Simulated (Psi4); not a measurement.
sodium chloride (ClNa), singlet, geometry from GFN2-xTB (such geometries of metal compounds can be far from the true shape).

Psi4 was given this input:
```
memory 2 GB

molecule {
0 1
  Na   -0.00000000   -0.00000000   -1.36328114
  Cl    0.00000000    0.00000000    0.88212309
}

set basis pcseg-1
set stability_analysis check
set scf_type pk

energy('scf')
print_variables()
```

Q: Give the total energy at the level Psi4 1.11 with HF/pcseg-1.

A: -621.374051 Ha

Q: Predict the dipole moment from HF/pcseg-1.

A: 9.43 D

Q: Give the number of basis functions at the level HF/pcseg-1.

A: 28

Q: Predict the nuclear repulsion energy from HF/pcseg-1.

A: 44.0705 Eh
